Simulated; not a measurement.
A set of 12 reactions (ligand exchange), with CCSD(T)/CBS values in kJ/mol:

```tsv
reaction	ΔE
`O[SiH2][AsH2]` + `CC(O)=S` → `CC(=S)O[SiH2]O` + `[AsH3]`	-50.1
`CC[N](C)[Hf]([OH])([OH])[F]` + `N=C=O` → `O=C=[N][Hf]([OH])([OH])[F]` + `CCNC`	-78.1
`O[SiH]([SiH3])N[SiH3]` + HCl → `O[SiH]([SiH3])Cl` + `N[SiH3]`	-33.9
`[CH3][W](=[O])(=[O])[OH]` + HCl → `[O]=[W](=[O])([OH])[Cl]` + CH₄	-130.6
`BSBC` + `SBS` → `BSBS` + `CBS`	-6.3
`CC[SiH2]C` + `[SH][SbH2]` → `C[SiH2][S][SbH2]` + `CC`	-78.3
`[OH][Al-]1([OH])[O]C(C(F)(F)F)=CC(C(F)(F)F)=[O+]1` + H–F → `[OH][Al-]1([F])[O]C(C(F)(F)F)=CC(C(F)(F)F)=[O+]1` + H₂O	-58.6
`BN=C` + `O[Si](O)(O)O` → `BO[Si](O)(O)O` + `C=N`	-11.6
`C[O][InH2]` + `CC(C)(C)N` → `CC(C)(C)[NH][InH2]` + CH₃OH	10.7
`BSBC` + `O[SiH](O)F` → `BO[SiH](O)F` + `CBS`	-57.3
`C[SiH](Cl)[SiH2]O` + HCl → `O[SiH2][SiH](Cl)Cl` + CH₄	-98.0
`[F][GaH][ZnH]` + `C[SiH2]O` → `C[SiH2][O][ZnH]` + `[F][GaH2]`	-30.1
```

Computed with an electronic-structure code on PBE0-D4/def2-TZVP structures; ΔE is electronic, products minus reactants. CCSD(T)/CBS adds triple-zeta CCSD(T) − MP2 to the extrapolated MP2 energy (def2 sets, frozen cores). This one scheme is used for every species. DFT in def2-TZVPP. B3LYP here is the variant with VWN-RPA as its local correlation; programs differ in this. def2 core potentials past Kr. For As, Ga, Hf, In, Sb, W outer-core shells are correlated without core-valence functions, which leaves a few kJ/mol of doubt a bond. Scalar relativity is left out up to krypton. Each species was taken in one conformer, which may not be the lowest.

Give the mean, mean absolute and largest difference (level minus CCSD(T)/CBS, kJ/mol) for: r2SCAN-D4, ωB97M-V, B2PLYP, PBE, r2SCAN, PBE0, B3LYP, HF/def2-TZVPP, MP2/def2-TZVPP, SCS-MP2/def2-TZVPP, CCSD(T)/def2-TZVPP, HF/def2-QZVPP, HF/CBS(def2), MP2/CBS(def2). (Best estimate.)

The calculation gave: 
| level | mean | mean absolute | largest |
| --- | --- | --- | --- |
| r2SCAN-D4 | 0.8 | 4.5 | 16.5 |
| ωB97M-V | 0.7 | 2.5 | 5.5 |
| B2PLYP | -1.6 | 4.4 | -11.4 |
| PBE | 5.5 | 8.4 | 26.4 |
| r2SCAN | 0.7 | 5.2 | 17.2 |
| PBE0 | 3.3 | 6.8 | 16.6 |
| B3LYP | 0.0 | 7.5 | 15.0 |
| HF/def2-TZVPP | -8.2 | 11.9 | -38.7 |
| MP2/def2-TZVPP | -2.4 | 3.8 | -14.4 |
| SCS-MP2/def2-TZVPP | -3.3 | 3.7 | -11.9 |
| CCSD(T)/def2-TZVPP | 0.2 | 2.5 | -4.9 |
| HF/def2-QZVPP | -9.0 | 13.0 | -39.2 |
| HF/CBS(def2) | -9.1 | 13.1 | -39.3 |
| MP2/CBS(def2) | -2.6 | 4.3 | -15.6 |

The largest T1 diagnostic in the set is 0.023, for `[CH3][W](=[O])(=[O])[OH]` (customary mark 0.02).

CCSD(T)/CBS is a level of theory with its own doubt, and the functionals carry their triple-zeta basis error, so these figures describe this set and don't rank the functionals.

Wall times of runs on species here (2 to 19 atoms): PBE0-D4/def2-TZVPP single point (43 runs), 0.15 to 8 s each on 2 to 11 threads, plus one NVIDIA H100 GPU for 6 of the runs; wB97M-V/def2-TZVPP single point (43 runs), 0.55 to 28 s each on 2 to 11 threads, plus one NVIDIA H100 GPU for 6 of the runs; CCSD(T)/def2-QZVPP single point (14 runs), 0.75 s to 4.8 min each on 2 to 4 threads, plus one NVIDIA H100 GPU for 4 of the runs; PBE0-D4/def2-TZVP vibrational analysis (34 runs), 0.8 s to 5.1 min each on 2 to 4 threads, plus one NVIDIA H100 GPU for one of the runs. They ran on various AMD EPYC, Arm Neoverse and Intel Xeon processors (where recorded). Some hosts and some GPUs were shared, and the program was a development build.
